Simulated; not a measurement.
The dubnium ion Db8+, configuration [Xe] 4f14 5d10 5f11 6s1 6p6 7s1 (not the ground configuration). Method: Dirac Kohn-Sham, PBE, spin-unpolarised, spherical densities, finite nucleus; open shells fill j = l - 1/2 first; Fermi nuclear charge, rms radius 5.96 fm (estimated from 0.836 A^(1/3) + 0.57 fm); computed with a radial shooting solver on a logarithmic mesh with Libxc functionals.

Spin-orbit splittings of the eigenvalues, e(l+1/2) - e(l-1/2), with zeta = 2 splitting/(2l+1) and mean radii in bohr:

2p: occ. 6; splitting (eV) 7571; zeta (eV) 5047; <r> j=l-1/2 0.03592; <r> j=l+1/2 0.04810
3p: occ. 6; splitting (eV) 1803; zeta (eV) 1202; <r> j=l-1/2 0.1111; <r> j=l+1/2 0.1328
3d: occ. 10; splitting (eV) 331.9; zeta (eV) 132.8; <r> j=l-1/2 0.1136; <r> j=l+1/2 0.1197
4p: occ. 6; splitting (eV) 500.4; zeta (eV) 333.6; <r> j=l-1/2 0.2531; <r> j=l+1/2 0.2936
4d: occ. 10; splitting (eV) 85.97; zeta (eV) 34.39; <r> j=l-1/2 0.2860; <r> j=l+1/2 0.2973
4f: occ. 14; splitting (eV) 24.57; zeta (eV) 7.019; <r> j=l-1/2 0.2779; <r> j=l+1/2 0.2832
5p: occ. 6; splitting (eV) 136.3; zeta (eV) 90.84; <r> j=l-1/2 0.5271; <r> j=l+1/2 0.6085
5d: occ. 10; splitting (eV) 20.20; zeta (eV) 8.079; <r> j=l-1/2 0.6525; <r> j=l+1/2 0.6780
5f: occ. 11; splitting (eV) 3.861; zeta (eV) 1.103; <r> j=l-1/2 0.8177; <r> j=l+1/2 0.8343
6p: occ. 6; splitting (eV) 29.45; zeta (eV) 19.64; <r> j=l-1/2 1.129; <r> j=l+1/2 1.307
6d: occ. 0; splitting (eV) 3.523; zeta (eV) 1.409; <r> j=l-1/2 1.544; <r> j=l+1/2 1.597
7p: occ. 0; splitting (eV) 8.559; zeta (eV) 5.706; <r> j=l-1/2 2.228; <r> j=l+1/2 2.489

Cost: the calculation behind this took 0.2 s of wall time on one thread of Arm Neoverse V2. The host was shared with other jobs.
